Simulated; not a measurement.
The numbers below are computed, except where a source is named.
Species: Tl3+. Configuration: [Xe] 4f14 5d10.

Level of theory: Dirac Kohn-Sham, PBE, spin-unpolarised, spherical densities, finite nucleus; Fermi nuclear charge, rms radius 5.4759 fm (a radial shooting solver on a logarithmic mesh with Libxc functionals).

Energy parts (eV):
total: -551887.10
kinetic: 638929.69
electron-nucleus: -1391775.92
Hartree: 211328.54
exchange-correlation: -10369.41

Orbitals (lengths in bohr, moments of r in powers of bohr; <r^-3> diverges for s and p1/2):
[
 {"orbital": "1s1/2", "occ.": "2", "eigenvalue (eV)": "-85462.38", "<1/r>": "99.36", "<r^-3>": "-", "<r>": "0.01632", "<r^2>": "0.0003691"},
 {"orbital": "2s1/2", "occ.": "2", "eigenvalue (eV)": "-15228.78", "<1/r>": "24.52", "<r^-3>": "-", "<r>": "0.06808", "<r^2>": "0.005550"},
 {"orbital": "2p1/2", "occ.": "2", "eigenvalue (eV)": "-14624.82", "<1/r>": "24.49", "<r^-3>": "-", "<r>": "0.05589", "<r^2>": "0.003911"},
 {"orbital": "2p3/2", "occ.": "4", "eigenvalue (eV)": "-12559.38", "<1/r>": "19.69", "<r^-3>": "22400", "<r>": "0.06468", "<r^2>": "0.005095"},
 {"orbital": "3s1/2", "occ.": "2", "eigenvalue (eV)": "-3656.969", "<1/r>": "8.998", "<r^-3>": "-", "<r>": "0.1770", "<r^2>": "0.03599"},
 {"orbital": "3p1/2", "occ.": "2", "eigenvalue (eV)": "-3383.339", "<1/r>": "8.912", "<r^-3>": "-", "<r>": "0.1674", "<r^2>": "0.03273"},
 {"orbital": "3p3/2", "occ.": "4", "eigenvalue (eV)": "-2924.172", "<1/r>": "7.658", "<r^-3>": "5261", "<r>": "0.1835", "<r^2>": "0.03909"},
 {"orbital": "3d3/2", "occ.": "4", "eigenvalue (eV)": "-2470.671", "<1/r>": "7.558", "<r^-3>": "921.9", "<r>": "0.1595", "<r^2>": "0.02987"},
 {"orbital": "3d5/2", "occ.": "6", "eigenvalue (eV)": "-2372.602", "<1/r>": "7.276", "<r^-3>": "756.6", "<r>": "0.1644", "<r^2>": "0.03159"},
 {"orbital": "4s1/2", "occ.": "2", "eigenvalue (eV)": "-838.9426", "<1/r>": "3.817", "<r^-3>": "-", "<r>": "0.3916", "<r^2>": "0.1732"},
 {"orbital": "4p1/2", "occ.": "2", "eigenvalue (eV)": "-720.8070", "<1/r>": "3.708", "<r^-3>": "-", "<r>": "0.3931", "<r^2>": "0.1760"},
 {"orbital": "4p3/2", "occ.": "4", "eigenvalue (eV)": "-609.1750", "<1/r>": "3.274", "<r^-3>": "1284", "<r>": "0.4274", "<r^2>": "0.2077"},
 {"orbital": "4d3/2", "occ.": "4", "eigenvalue (eV)": "-415.9061", "<1/r>": "3.075", "<r^-3>": "203.4", "<r>": "0.4333", "<r^2>": "0.2170"},
 {"orbital": "4d5/2", "occ.": "6", "eigenvalue (eV)": "-395.0748", "<1/r>": "2.976", "<r^-3>": "163.1", "<r>": "0.4444", "<r^2>": "0.2281"},
 {"orbital": "4f5/2", "occ.": "6", "eigenvalue (eV)": "-145.6245", "<1/r>": "2.625", "<r^-3>": "35.24", "<r>": "0.4645", "<r^2>": "0.2593"},
 {"orbital": "4f7/2", "occ.": "8", "eigenvalue (eV)": "-141.0248", "<1/r>": "2.587", "<r^-3>": "33.41", "<r>": "0.4710", "<r^2>": "0.2667"},
 {"orbital": "5s1/2", "occ.": "2", "eigenvalue (eV)": "-159.8805", "<1/r>": "1.570", "<r^-3>": "-", "<r>": "0.8782", "<r^2>": "0.8647"},
 {"orbital": "5p1/2", "occ.": "2", "eigenvalue (eV)": "-120.2226", "<1/r>": "1.446", "<r^-3>": "-", "<r>": "0.9414", "<r^2>": "0.9999"},
 {"orbital": "5p3/2", "occ.": "4", "eigenvalue (eV)": "-100.0054", "<1/r>": "1.287", "<r^-3>": "228.6", "<r>": "1.034", "<r^2>": "1.207"},
 {"orbital": "5d3/2", "occ.": "4", "eigenvalue (eV)": "-45.6883", "<1/r>": "0.9956", "<r^-3>": "23.17", "<r>": "1.315", "<r^2>": "2.002"},
 {"orbital": "5d5/2", "occ.": "6", "eigenvalue (eV)": "-43.3809", "<1/r>": "0.9594", "<r^-3>": "18.06", "<r>": "1.360", "<r^2>": "2.141"}
]

The highest occupied level is 5d5/2 at -43.381 eV. For comparison, the ionisation energy in NIST's Atomic Spectra Database is 51.14 eV (measured). In exact Kohn-Sham theory the highest level is minus the ionisation energy, but local and semilocal functionals leave it too shallow, through self-interaction and a potential that decays too fast; potentials with the right tail come closer. The density falls to 0.001 e/bohr^3 at r = 3.21 bohr.

Time and hardware: the run behind this took 0.17 s of wall time on one thread (processor not recorded).
